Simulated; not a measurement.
Basis-set extrapolation for C2H7FOSi (`FCCO[SiH3]`) (PBE0-D4/def2-TZVP geometry, frozen core). Multiplicity 1, RHF reference.

|  | def2-TZVPP | def2-QZVPP |
| --- | --- | --- |
| HF | -543.190109 | -543.211409 |
| MP2 correlation | -0.952136 | -1.027165 |
| CCSD(T) correlation | -1.029605 | not run |

Energies in hartree. Use E(X) = E(∞) + A·exp(−7.88·√X) for Hartree–Fock and E(X) = E(∞) + B·X^(−2.97) for correlation, with X = 3 and 4, and add CCSD(T) minus MP2 of the smaller set to the MP2 limit.

**Question.** What is the CCSD(T) energy at the basis-set limit?

**Answer.** HF limit: -543.211409 + (-0.021300) × 0.13774 = -543.21434. MP2 limit: -1.027165 + (-0.075029) × 0.74074 = -1.08274. Higher-order term: -1.029605 − (-0.952136) = -0.07747. Total: -544.37455 hartree, 406.5 kJ/mol below CCSD(T)/def2-TZVPP.

Wall times of runs on this molecule (12 atoms): PBE0-D4/def2-TZVPP single point, 3.5 s; CCSD(T)/def2-TZVPP single point, 4.4 min. They ran on 4 threads of Arm Neoverse V1. The hosts were shared, so the times are rough. The program was a development build.
